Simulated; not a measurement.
`BB(C)[SiH2]F` → `B[SiH2]C(B)F`  (isomerisation)

Calculated with an electronic-structure code (gas phase, PBE0-D4/def2-TZVP geometries, no zero-point term in ΔE). CCSD(T)/CBS is the MP2 limit (def2-TZVPP, def2-QZVPP) plus CCSD(T) − MP2 in def2-TZVPP, frozen cores. Each species was taken in one conformer, which may not be the lowest. Close contacts that the SMILES don't draw, and that count in the energies: F···B 1.87 Å in `B[SiH2]C(B)F`.

```
       species  CCSD(T)/CBS(def2) energy (Eh)
`BB(C)[SiH2]F`                     -480.73883
`B[SiH2]C(B)F`                     -480.64800
```

Question: Work out ΔE.

Answer: ΔE = (-480.64800) − (-480.73883) = 0.09083 Eh = +57.0 kcal/mol.

Largest T1 diagnostic among the species: 0.014.

From PBE to PBE0 (25 % exact exchange), in def2-TZVPP and without D4, ΔE moves by +2.6 kcal/mol. In def2-TZVPP, CCSD(T) changes the Hartree–Fock value by −9.6 kcal/mol (the triples alone add −2.2 kcal/mol) and MP2 changes it by −8.4 kcal/mol.

Wall-clock times of runs on species here (12 atoms): PBE0-D4/def2-TZVPP single point (2 runs), 2.5 to 2.7 s each; CCSD(T)/def2-TZVPP single point (2 runs), 2.1 to 2.3 min each. They ran on 4 threads of Arm Neoverse V1 or Arm Neoverse V2. The hosts were shared, and the program was a development build.
